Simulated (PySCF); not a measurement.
## [Yb(CN)3]− at several levels of theory

Computed with PySCF 2.14.0 (density fitting, no spin-orbit coupling) at the geometry relaxed with PBE0:

```xyz
7
[Yb(CN)3]− (singlet in the valence; each metal's 4f electrons, 14 of them, lie in its core potential, out of spins and levels)
Yb    0.0000    0.0000    0.0000
C     2.5436    0.0000    0.0000
N     3.7124    0.0000    0.0000
C    -1.2718    2.2028    0.0000
N    -1.8562    3.2150    0.0000
C    -1.2718   -2.2028    0.0000
N    -1.8562   -3.2151    0.0000
```

```json
{"level": "PBE0", "basis": "Yb lcecp-0-SVP with ECP60, C def2-SVP, N def2-SVP", "state": "singlet", "HOMO (eV)": "–", "gap (eV)": "–", "charge on Yb1 (e)": "0.75", "population of f-type functions on Yb1 (polarisation alone where 4f lies in the core)": "0.01", "dipole about the centre of mass (D)": "0.00", "largest force component (eV/Å)": "0.00"}
{"level": "TPSSh", "basis": "the same", "state": "singlet", "HOMO (eV)": "–", "gap (eV)": "–", "charge on Yb1 (e)": "0.76", "population of f-type functions on Yb1 (polarisation alone where 4f lies in the core)": "0.01", "dipole about the centre of mass (D)": "0.00", "largest force component (eV/Å)": "0.63"}
{"level": "CAM-B3LYP", "basis": "the same", "state": "singlet", "HOMO (eV)": "–", "gap (eV)": "–", "charge on Yb1 (e)": "0.70", "population of f-type functions on Yb1 (polarisation alone where 4f lies in the core)": "0.01", "dipole about the centre of mass (D)": "0.00", "largest force component (eV/Å)": "0.55"}
```

In the lcecp rows the 4f levels are missing from HOMO and gap, and the state counts the valence alone.

Charges are Mulliken's, which hang on the basis. The relaxation used the grid (50, 194), these runs (75, 302) or, all-electron (x2c bases, spin-free X2C Hamiltonian), (99, 590).

**Question.** What does PBE0 with Yb lcecp-0-TZVP with ECP60, C def2-TZVP, N def2-TZVP give here?

**Answer.** state singlet, charge on Yb1 (e) 1.18, population of f-type functions on Yb1 (polarisation alone where 4f lies in the core) 0.01, dipole about the centre of mass (D) 0.00, largest force component (eV/Å) 0.89. Time: 24 s on 2 threads of Arm Neoverse V1, with other jobs on the host, from free ions and atoms.

An lcecp potential fixes the number of 4f electrons, so in runs with it no electron can move into or out of that shell.
